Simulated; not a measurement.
Results of a calculation; reference values are marked as such.
Species: Ni3+. Configuration: [Ar] 3d7. Code: a radial shooting solver on a logarithmic mesh with Libxc functionals. Model: non-relativistic Kohn-Sham, LDA (Slater exchange, Perdew-Wang correlation), spin-polarised, spherical densities, point nucleus; open shells are filled with parallel spins first.

Local quantities along the radius. ELF = 1/(1 + alpha^2) is the electron localisation function; alpha = (tau - tau_W)/tau_unif compares the Pauli kinetic energy density with that of the uniform gas (summed over spins); r v_xc is r times the local exchange-correlation potential of spin up (hartree bohr); 4 pi r^2 rho is in e/bohr; s = |grad rho|/(2 (3 pi^2)^(1/3) rho^(4/3)) is the reduced gradient.

r (bohr),ELF,alpha,r v_xc,4 pi r^2 rho,s
0.00414,1.000,0.01795,-0.09352,2.542,0.3971
0.005263,1.000,0.01953,-0.1164,3.858,0.4053
0.00669,1.000,0.02176,-0.1442,5.756,0.4159
0.008505,0.999,0.02497,-0.1772,8.406,0.4297
0.01081,0.999,0.02977,-0.2159,11.95,0.4478
0.01374,0.999,0.03723,-0.2600,16.40,0.4716
0.01747,0.998,0.04949,-0.3087,21.55,0.5029
0.02221,0.995,0.07101,-0.3599,26.82,0.5443
0.02824,0.988,0.1119,-0.4105,31.21,0.5983
0.0359,0.963,0.1965,-0.4560,33.53,0.6656
0.04563,0.872,0.3834,-0.4921,32.98,0.7370
0.05801,0.619,0.7839,-0.5181,30.08,0.7721
0.07375,0.343,1.385,-0.5440,27.17,0.6803
0.093,0.292,1.556,-0.5898,27.25,0.4570
0.1182,0.474,1.053,-0.6719,31.48,0.3017
0.1503,0.720,0.6242,-0.7694,36.88,0.3291
0.1911,0.813,0.4796,-0.8423,37.51,0.4616
0.2429,0.730,0.6088,-0.8604,30.50,0.6438
0.3088,0.362,1.329,-0.8359,20.67,0.7438
0.3925,0.200,1.999,-0.8557,16.08,0.4387
0.499,0.475,1.051,-0.9746,18.16,0.2183
0.6344,0.745,0.5852,-1.096,20.20,0.3326
0.8064,0.776,0.5374,-1.131,16.97,0.5331
1.025,0.663,0.7128,-1.060,10.39,0.7989
1.303,0.399,1.227,-0.9102,4.742,1.195
1.657,0.139,2.493,-0.7227,1.662,1.850
2.106,0.031,5.600,-0.5292,0.4467,3.107
2.677,0.005,14.71,-0.3493,0.08521,6.036
3.404,0.000,52.76,-0.1987,0.009871,14.30

On this mesh the ELF has minima near r = 0.082, 0.39 bohr, which separate the shells, and maxima near 0.19 (0.81), 0.72 (0.78).

Time and hardware: the calculation behind this took 0.17 s (wall time) on one thread of Intel Xeon Platinum 8259CL. The host was shared with other jobs, which can slow a run.
